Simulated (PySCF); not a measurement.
**C6H7Br3Ti: core ionisation energies**

Compound: Ti(C5H4Me)Br3, C6H7Br3Ti (singlet state).
Cartesian coordinates in Å at the PBE0-D3(BJ)/def2-SVP level; atoms count from 1:
```xyz
17
C6H7Br3Ti angstrom
Ti    -0.2670   -0.4912   -1.3300
C      0.3349    0.5377    0.6754
C      1.1854    1.7626    0.6519
C     -1.0848    0.4936    0.6196
C     -1.4946   -0.8581    0.6057
C     -0.3314   -1.6671    0.6787
C      0.7892   -0.8100    0.7274
H      2.1577    1.5560    0.1841
H      1.3658    2.1243    1.6770
H      0.6970    2.5691    0.0871
H     -1.7406    1.3585    0.5449
H     -2.5170   -1.2183    0.5016
H     -0.3077   -2.7548    0.6474
H      1.8315   -1.1230    0.7472
Br     1.9310   -0.4937   -2.2070
Br    -1.2818    1.3583   -2.3927
Br    -1.2963   -2.3445   -2.3579
```

The calculation used delta-SCF UKS SCAN, pcX-2 on the ionised atom (unc-x2c-TZVPall on a metal), pcseg-1 elsewhere, spin-free X2C (PySCF 2.14.0). Vertical ΔSCF values, vacuum level as zero.

Task: What binding energy does each computed site have?

Result: 
```
atom(s)                     environment  level  binding energy (eV)  above the level's lowest (eV)  count
  C4/C7  carbon bonded to 2 C, Ti and H   C 1s               290.92                           0.00      2
  C5/C6  carbon bonded to 2 C, Ti and H   C 1s               290.94                          +0.02      2
     C2     carbon bonded to 3 C and Ti   C 1s               291.09                          +0.17      1
     C3      carbon bonded to C and 3 H   C 1s               291.20                          +0.28      1
```

The listed C 1s values span 0.28 eV, from C4/C7 (bonded to 2 C, H and Ti) to C3 (bonded to C and 3 H). The values 290.92 and 290.94 eV lie too close for their order to be trusted.

Task: What is the longest wavelength that can ionise C 1s of C3 vertically?

Result: λ = hc/E = 12398.42 eV Å / 291.20 eV = 42.577 Å.

Topologically equivalent atoms share the value of their first member; where this conformer doesn't relate them by symmetry, their own values could differ. Not every level is listed. No level of bromine or titanium is listed. Isolated species at its PBE0-D3(BJ)/def2-SVP geometry, gas phase. Metal 2p energies of this one-determinant scheme are less reliable than its 1s energies.

Cost: the PySCF run behind this (17 atoms in its input) took 3 min of wall time on 2 threads of Intel Xeon at 2.6 GHz, with a peak memory of 1.4 GiB. The host was shared, so the time is rough.
